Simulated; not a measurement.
Results of a calculation; reference values are marked as such.
Exchange energies: the exact (Fock) value of the Kohn-Sham orbitals and density-functional approximations, in hartree. Species: Cm+ [Rn] 5f7 7s2; O4+ [He] 2s2; Am [Rn] 5f7 7s2; Re2+ [Xe] 4f14 5d5. Level of theory: non-relativistic Kohn-Sham, exchange-only B88, spin-polarised, spherical densities, point nucleus (a radial shooting solver on a logarithmic mesh with Libxc functionals). Every spin shell is full or empty, so the densities are truly spherical. Functionals are evaluated on that one density, not self-consistently.

| functional | Cm+ | O4+ | Am | Re2+ |
|---|---|---|---|---|
| exact | -462.150 | -5.94637 | -454.715 | -309.630 |
| LDA | -445.96 | -5.1917 | -438.75 | -297.76 |
| B88 | -462.42 | -5.9385 | -455.01 | -310.13 |
| RPBE | -461.09 | -5.9820 | -453.70 | -309.23 |
| PW86 | -460.09 | -5.9910 | -452.73 | -308.80 |
| WC | -459.50 | -5.7697 | -452.13 | -307.93 |
| G96 | -464.34 | -5.9398 | -456.90 | -311.34 |
| APBE | -463.13 | -5.9839 | -455.72 | -310.72 |
| TPSS | -459.97 | -5.9775 | -452.61 | -308.63 |
| revTPSS | -458.04 | -5.9647 | -450.70 | -307.09 |
| r2SCAN | -461.10 | -5.9200 | -453.72 | -309.32 |
| Tao-Mo | -458.33 | -5.9871 | -450.98 | -307.31 |
| TASK | -454.24 | -5.7695 | -446.94 | -304.03 |

Run times: 4 timed runs behind this took 0.12 to 0.49 s of wall time each, on one thread (processor not recorded).
